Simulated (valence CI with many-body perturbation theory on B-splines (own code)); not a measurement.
## At³⁵⁺: magnetic and hyperfine properties of the levels

Level of theory: valence CI with perturbative core correlation (CI+MBPT): four valence electrons over a frozen Dirac-Fock core [Kr] 4d10, radial functions for each j: 7 s, 7 p, 7 d, 7 f, 4 g, 2 h, with the one-electron correlation potential Σ1 (screened to all orders), the two-electron term Σ2, the three-electron term Σ3, Breit, model QED; selected single and double excitations, second order for the rest, scaled by the run's own slope (own B-spline code, finite nucleus).

No measured spectrum was set against this ion. As an estimate, large intervals hold to a few tenths of a per cent, small ones and those within an open d or f shell to about a per cent. Excitations out of the core, of the other parity, are not computed and may begin above about 213 eV (a cautious bound); beyond it only levels of the ground parity were kept, without lifetimes.

A/g_I is the dipole constant over the nuclear g factor μ/I (μ in nuclear magnetons, uniformly magnetised nucleus), B/Q the quadrupole constant per barn. Both hold the static response of the core; the bare values leave it out. Large factors of s and p1/2 electrons are usually good to 5 to 10 %; those of open d and f shells near neutrality can be off by tens of per cent, and small factors of p3/2, d and f electrons come from cancelling terms and can be off by a factor of two or in sign, in half-filled shells by more. B is blank for J = 1/2, where it vanishes, and for nearly pure S terms. Energies count from the lowest level. Levels with J = 0 are left out.

Levels are named by their leading jj configuration (3d3/2^4 stands for four electrons in 3d with j = 3/2), which in mixed levels can hold well under half, so a name can repeat and another be missing. Letters in brackets count levels of one name in rising energy.

| Level | E (eV) | g | A/g_I (MHz) | A/g_I bare | B/Q (MHz/b) | B/Q bare |
| --- | --- | --- | --- | --- | --- | --- |
| (4f5/2^4) J=4 | 0.000 | 0.703 | 8930 | 8430 | -5220 | -4750 |
| (4f5/2^4) J=2 | 5.203 | 0.880 | 8080 | 8060 | 5580 | 5100 |
| (4f5/2^3 4f7/2) J=5 [a] | 5.827 | 0.923 | 6640 | 6600 | -3990 | -3650 |
| (4f5/2^3 4f7/2) J=6 [a] | 9.149 | 1.009 | 6010 | 6180 | -1700 | -1590 |
| (4f5/2^3 4f7/2) J=4 [a] | 9.444 | 0.984 | 6710 | 6890 | -6380 | -5790 |
| (4f5/2^3 4f7/2) J=1 [a] | 9.920 | 0.191 | 16300 | 15000 | 1320 | 1190 |
| (4f5/2^3 4f7/2) J=7 | 10.651 | 1.031 | 5970 | 6210 | 2220 | 1940 |
| (4f5/2^3 4f7/2) J=3 [a] | 11.251 | 1.031 | 6050 | 6300 | -3650 | -3320 |
| (4f5/2^3 4f7/2) J=2 [a] | 11.596 | 0.715 | 9300 | 8870 | -3370 | -3030 |
| (4f5/2^3 4f7/2) J=8 | 11.616 | 1.043 | 5920 | 6200 | 6530 | 5800 |
| (4f5/2^3 4f7/2) J=3 [b] | 12.113 | 1.009 | 5800 | 5950 | 5150 | 4700 |
| (4f5/2^3 4f7/2) J=2 [b] | 12.618 | 1.459 | 1340 | 2480 | -1610 | -1540 |
| (4f5/2^3 4f7/2) J=5 [b] | 14.352 | 1.120 | 4890 | 5310 | -886 | -930 |
| (4f5/2^2 4f7/2^2) J=6 [a] | 15.198 | 0.945 | 6170 | 6150 | -497 | -437 |
| (4f5/2^2 4f7/2^2) J=4 [a] | 16.189 | 1.210 | 3790 | 4380 | 8630 | 7810 |
| (4f5/2^2 4f7/2^2) J=7 [a] | 16.535 | 1.031 | 5480 | 5670 | 1590 | 1400 |
| (4f5/2^2 4f7/2^2) J=8 [a] | 17.669 | 1.070 | 5250 | 5540 | 4660 | 4130 |
| (4f5/2^2 4f7/2^2) J=4 [b] | 18.684 | 1.010 | 6050 | 6230 | -4360 | -3930 |
| (4f5/2^2 4f7/2^2) J=2 [a] | 19.147 | 1.112 | 4740 | 5110 | 3390 | 3090 |
| (4f5/2^3 4f7/2) J=1 [b] | 19.237 | 1.481 | -944 | 14.4 | 2800 | 2530 |
| (4f5/2^2 4f7/2^2) J=3 [a] | 19.393 | 0.925 | 6570 | 6530 | -4470 | -4060 |
| (4f5/2^3 4f7/2) J=4 [b] | 19.509 | 1.132 | 4620 | 5050 | -2580 | -2430 |
| (4f5/2^2 4f7/2^2) J=5 [a] | 19.643 | 1.143 | 4480 | 4930 | 4400 | 3960 |
| (4f5/2^2 4f7/2^2) J=5 [b] | 19.963 | 1.112 | 4440 | 4790 | 4570 | 4080 |
| (4f5/2^2 4f7/2^2) J=2 [b] | 19.988 | 1.179 | 2670 | 3030 | -16.7 | -71.1 |
| (4f5/2^2 4f7/2^2) J=1 [a] | 20.336 | 1.039 | 6000 | 6280 | -745 | -697 |
| (4f5/2^3 4f7/2) J=6 [b] | 20.719 | 1.162 | 4660 | 5190 | 3730 | 3270 |
| (4f5/2^2 4f7/2^2) J=3 [b] | 20.913 | 1.247 | 2960 | 3580 | 630 | 543 |
| (4f5/2^2 4f7/2^2) J=9 | 21.209 | 1.038 | 5560 | 5780 | 13200 | 11900 |
| (4f5/2^2 4f7/2^2) J=8 [b] | 21.255 | 1.008 | 5850 | 6010 | 6920 | 6300 |
| (4f5/2^2 4f7/2^2) J=5 [c] | 21.851 | 1.083 | 5480 | 5840 | -2000 | -1820 |
| (4f5/2^2 4f7/2^2) J=4 [c] | 21.892 | 1.162 | 3580 | 3990 | 2090 | 1830 |
| (4f5/2^2 4f7/2^2) J=2 [c] | 22.267 | 0.868 | 8440 | 8420 | 1240 | 1170 |
| (4f5/2^2 4f7/2^2) J=6 [b] | 22.569 | 1.050 | 5440 | 5690 | 651 | 565 |
| (4f5/2^2 4f7/2^2) J=2 [d] | 22.803 | 1.220 | 3360 | 3940 | 1450 | 1320 |
| (4f5/2^2 4f7/2^2) J=7 [b] | 23.645 | 1.064 | 5490 | 5790 | 3420 | 3080 |
| (4f5/2^2 4f7/2^2) J=6 [c] | 24.552 | 1.077 | 5400 | 5740 | -2110 | -1950 |
| (4f5/2^2 4f7/2^2) J=3 [c] | 24.614 | 1.174 | 4090 | 4600 | 3950 | 3560 |

Timing: the run behind this took 3.6 min on one thread of Intel Xeon at 2.3 GHz. The host was shared, so the time is rough.
